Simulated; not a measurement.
Program: an electronic-structure code.

Input:

```yaml
crystal:
  periodic: [false, false, false]
  atoms:
    - { symbol: F, position_ang: [-1.804862, -0.335859, 0.324903] }
    - { symbol: C, position_ang: [-0.496271, -0.060418, 0.019502] }
    - { symbol: C, position_ang: [0.266795, -1.320103, -0.292687] }
    - { symbol: Cl, position_ang: [-0.347372, -2.120763, -1.791231] }
    - { symbol: O, position_ang: [-0.375075, 0.995627, -0.914692] }
    - { symbol: Si, position_ang: [0.240478, 1.547316, 0.610522] }
    - { symbol: H, position_ang: [1.337513, -1.092378, -0.450508] }
    - { symbol: H, position_ang: [0.161642, -2.039711, 0.541461] }
    - { symbol: H, position_ang: [-0.608754, 2.54121, 1.332347] }
    - { symbol: H, position_ang: [1.709006, 1.833879, 0.623483] }
basis:
  gaussian: { orbitals: def2-SVP }
hamiltonian:
  xc: pbe
  dispersion: d4
neb:
  order_check: false
  images: 0
  f_tol: 0.03
  max_iterations: 8
  spring: 0.5
  final_atoms:
    - { symbol: F, position_ang: [-1.74134221, -0.05445226, 0.22350353] }
    - { symbol: C, position_ang: [-0.38810577, 0.10944981, 0.27094215] }
    - { symbol: C, position_ang: [0.32679552, -1.17292581, -0.07863468] }
    - { symbol: Cl, position_ang: [0.34021442, -1.46795256, -1.88679417] }
    - { symbol: O, position_ang: [-0.01012771, 1.18060086, -0.62780747] }
    - { symbol: Si, position_ang: [0.57283754, 1.44684609, 1.34619656] }
    - { symbol: H, position_ang: [1.38724056, -1.14146445, 0.23322304] }
    - { symbol: H, position_ang: [-0.17997118, -2.03216457, 0.39763856] }
    - { symbol: H, position_ang: [-0.70996541, 2.28087084, 1.52317487] }
    - { symbol: H, position_ang: [0.48552423, 0.79999206, -1.39834238] }
  initial_path:
    images:
      - { positions_ang: [[-1.804862, -0.335859, 0.324903], [-0.496271, -0.060418, 0.019502], [0.266795, -1.320103, -0.292687], [-0.347372, -2.120763, -1.791231], [-0.375075, 0.995627, -0.914692], [0.240478, 1.547316, 0.610522], [1.337513, -1.092378, -0.450508], [0.161642, -2.039711, 0.541461], [-0.608754, 2.54121, 1.332347], [1.709006, 1.833879, 0.623483]] }
      - { positions_ang: [[-1.81589307, -0.28651963, 0.25067972], [-0.49893173, -0.04577386, 0.00274579], [0.26414663, -1.29616925, -0.28406001], [-0.31159827, -2.11468198, -1.75497863], [-0.25154467, 1.04821017, -0.83951002], [0.25503834, 1.48722759, 0.72115926], [1.35258776, -1.08549358, -0.43409928], [0.18027359, -2.00020173, 0.56124217], [-0.58136233, 2.52871855, 1.38518525], [1.49038375, 1.71348372, 0.39473575]] }
      - { positions_ang: [[-1.82692414, -0.23718026, 0.17645645], [-0.50159245, -0.03112973, -0.01401042], [0.26149826, -1.27223549, -0.27543303], [-0.27582454, -2.10860096, -1.71872627], [-0.12801435, 1.10079333, -0.76432804], [0.26959868, 1.42713917, 0.83179652], [1.36766252, -1.07860915, -0.41769056], [0.19890518, -1.96069245, 0.58102333], [-0.55397065, 2.51622711, 1.4380235], [1.27176149, 1.59308844, 0.16598851]] }
      - { positions_ang: [[-1.83795521, -0.18784089, 0.10223317], [-0.50425318, -0.01648559, -0.03076663], [0.25884989, -1.24830174, -0.26680604], [-0.2400508, -2.10251994, -1.6824739], [-0.00448402, 1.1533765, -0.68914606], [0.28415901, 1.36705076, 0.94243378], [1.38273728, -1.07172473, -0.40128183], [0.21753677, -1.92118318, 0.6008045], [-0.52657898, 2.50373566, 1.49086175], [1.05313924, 1.47269316, -0.06275874]] }
      - { positions_ang: [[-1.80575087, -0.14337801, 0.14265662], [-0.46553738, 0.02549287, 0.06980296], [0.28149843, -1.22317643, -0.20408225], [-0.04662906, -1.89099748, -1.75058066], [-0.00636525, 1.16245128, -0.66869987], [0.38038519, 1.3936492, 1.07702137], [1.38423837, -1.0949713, -0.18978021], [0.08503412, -1.95817698, 0.53308252], [-0.58770779, 2.42944739, 1.50163279], [0.86393423, 1.24845946, -0.50795328]] }
      - { positions_ang: [[-1.77354654, -0.09891514, 0.18308008], [-0.42682157, 0.06747134, 0.17037255], [0.30414698, -1.19805112, -0.14135847], [0.14679268, -1.67947502, -1.81868742], [-0.00824648, 1.17152607, -0.64825367], [0.47661137, 1.42024765, 1.21160897], [1.38573947, -1.11821788, 0.02172142], [-0.04746853, -1.99517077, 0.46536054], [-0.6488366, 2.35515911, 1.51240383], [0.67472923, 1.02422576, -0.95314783]] }
      - { positions_ang: [[-1.74134221, -0.05445226, 0.22350353], [-0.38810577, 0.10944981, 0.27094215], [0.32679552, -1.17292581, -0.07863468], [0.34021442, -1.46795256, -1.88679417], [-0.01012771, 1.18060086, -0.62780747], [0.57283754, 1.44684609, 1.34619656], [1.38724056, -1.14146445, 0.23322304], [-0.17997118, -2.03216457, 0.39763856], [-0.70996541, 2.28087084, 1.52317487], [0.48552423, 0.79999206, -1.39834238]] }
```

Command:

```bash
$ dft run input.yaml --threads 2 --pin off --max-ram 3072MiB --backend cpu --events-out ev --progress --plain --runs-dir out
```

**Question.** Does this input run?

**Answer.** The program refused the input.

```
Error: 2 input errors — fix all and re-run
  1. invalid value for `neb.images`: must be ≥ 1; got 0
  2. invalid value for `neb.initial_path`: its number of entries is 7 where neb.images is 0 — a listed band holds both endpoints and every movable image in path order, neb.images + 2 = 2 entries, and is never re-spaced: set neb.images to 5, or list 2 entries
```

Run time: the PBE-D4/def2-SVP path search behind this (10 atoms in its input) lasted 0.02 s of wall time on 2 threads of AMD EPYC 9R45 (Zen 5). The host was shared with other jobs. The program was a development build.
